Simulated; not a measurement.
The numbers below are computed, except where a source is named.
Lu XII, 60 electrons, occupied as [Kr] 4d10 4f(5/2: 6, 7/2: 4) 5s2 5p(1/2: 2, 3/2: 0) (not the ground configuration).

Level of theory: Dirac Kohn-Sham, PBE, spin-unpolarised, spherical densities, finite nucleus; Fermi nuclear charge, rms radius 5.37 fm (a radial shooting solver on a logarithmic mesh with Libxc functionals).

Energy parts (hartree):
| part | energy |
|---|---|
| total | -14541.3857 |
| kinetic | 16210.7743 |
| electron-nucleus | -35674.5043 |
| Hartree | 5216.1654 |
| exchange-correlation | -293.8210 |

Orbitals (lengths in bohr, moments of r in powers of bohr; <r^-3> diverges for s and p1/2):
orbital  occ.  eigenvalue (hartree)       <r^4>  <1/r>  <r^-3>  small-component weight
1s1/2       2             -2328.642   7.076e-07  82.18       -                7.11e-02
2s1/2       2             -402.9597   0.0001077  19.88       -                1.60e-02
2p1/2       2             -385.0332  0.00006535  19.86       -                1.61e-02
2p3/2       4             -343.9708  0.00009206  16.96   14140                1.46e-02
3s1/2       2             -97.70748    0.004023  7.291       -                5.22e-03
3p1/2       2             -89.76507    0.003578  7.208       -                5.16e-03
3p3/2       4             -81.00626    0.004613  6.463    3144                4.75e-03
3d3/2       4             -67.50262    0.003184  6.352   539.5                4.63e-03
3d5/2       6             -65.59116    0.003442  6.173   465.3                4.52e-03
4s1/2       2             -25.86148     0.09343  3.078       -                1.72e-03
4p1/2       2             -22.61276      0.1024  2.972       -                1.64e-03
4p3/2       4             -20.57371      0.1307  2.717   734.3                1.49e-03
4d3/2       4             -15.20903      0.1650  2.514   110.8                1.31e-03
4d5/2       6             -14.82788      0.1777  2.453   93.98                1.27e-03
5s1/2       2              -8.99532       1.935  1.324       -                4.86e-04
4f5/2       6              -8.13916      0.3445  2.074   17.85                9.42e-04
4f7/2       4              -8.06770      0.3572  2.052   17.17                9.27e-04
5p1/2       2              -7.89352       2.463  1.239       -                4.37e-04
5p3/2       0              -7.46340       3.006  1.161   157.2                4.05e-04

The highest occupied level is 5p1/2 at -214.79 eV. Summed over all electrons, <r^2> = 15.68 bohr^2, which gives a Langevin (diamagnetic) susceptibility term of -12.4 x 10^-6 cm^3/mol. The electron density at the nucleus is 1.112e+06 e/bohr^3.

Timing: the calculation behind this took 0.27 s on one thread (processor not recorded).
